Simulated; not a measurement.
The numbers below are computed, except where a source is named.
All-electron atom: Ac LX in [Ar] 3d10 4s2. Code: a radial shooting solver on a logarithmic mesh with Libxc functionals. Model: scalar-relativistic Kohn-Sham, SCAN, spin-polarised, spherical densities, finite nucleus; meta-GGA in the generalised Kohn-Sham scheme; Fermi nuclear charge, rms radius 5.6697 fm. Some entries of the table are withheld. Estimate them.

| orbital | occ. | eigenvalue (hartree) | r(max) (bohr) |
|---|---|---|---|
| 1s | 2 | (1) | 0.008615 |
| 2s | 2 | (2) | (3) |
| 2p | 6 | -739.9606 | 0.04295 |
| 3s | 2 | -303.5992 | 0.1420 |
| 3p | 6 | (4) | 0.1434 |
| 3d | 10 | (5) | 0.1167 |
| 4s | 2 | -149.9611 | 0.2978 |

Answer. 
(1) 1s eigenvalue (hartree): -4066.888
(2) 2s eigenvalue (hartree): -856.2338
(3) 2s r(max) (bohr): 0.05071
(4) 3p eigenvalue (hartree): -270.4787
(5) 3d eigenvalue (hartree): -241.5379

Cost: the run behind this needed 0.37 s of wall time on one thread (processor not recorded).
